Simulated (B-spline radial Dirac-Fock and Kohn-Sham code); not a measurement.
# X-ray scattering factor of Es⁶⁶⁺

System: Es⁶⁶⁺ in the configuration [Ar] 3d10 4s2 4p3.

Calculated with a radial atomic solver, using Dirac-Fock orbitals of the configuration average with a finite nucleus. f₀ is the Fourier transform of the spherical electron density, S the Waller-Hartree incoherent function, and s = sin θ/λ. The electron scattering factor follows from the Mott-Bethe formula f_e = 0.023934 Å⁻¹·(Z − f₀)/s².

```
s (Å⁻¹)      f₀       S  f_e (Å)
      0  33.000   0.000        –
   0.05  32.986   0.015  631.992
    0.1  32.944   0.059  158.098
   0.15  32.874   0.131   70.340
    0.2  32.778   0.232   39.624
   0.25  32.654   0.360   25.407
    0.3  32.503   0.515   17.684
   0.35  32.328   0.694   13.026
    0.4  32.127   0.897   10.003
   0.45  31.902   1.122    7.930
    0.5  31.655   1.366    6.447
    0.6  31.096   1.908    4.514
    0.7  30.460   2.508    3.348
    0.8  29.757   3.150    2.589
    0.9  28.998   3.822    2.068
      1  28.195   4.509    1.695
    1.1  27.359   5.203    1.417
    1.2  26.501   5.893    1.205
    1.4  24.755   7.241    0.907
    1.6  23.025   8.522    0.710
    1.8  21.363   9.725    0.574
      2  19.800  10.852    0.474
    2.5  16.396  13.364    0.316
      3  13.660  15.513    0.227
    3.5  11.441  17.385    0.171
      4   9.636  19.047    0.134
      5   7.105  21.882    0.088
      6   5.715  24.121    0.062
```

f₀ starts at the number of electrons, 33, and has fallen to half at s ≈ 2.48 Å⁻¹. The sum of ⟨r²⟩ over the electrons is 0.7596 bohr². For an ion f_e diverges as s goes to zero, because of the net charge.
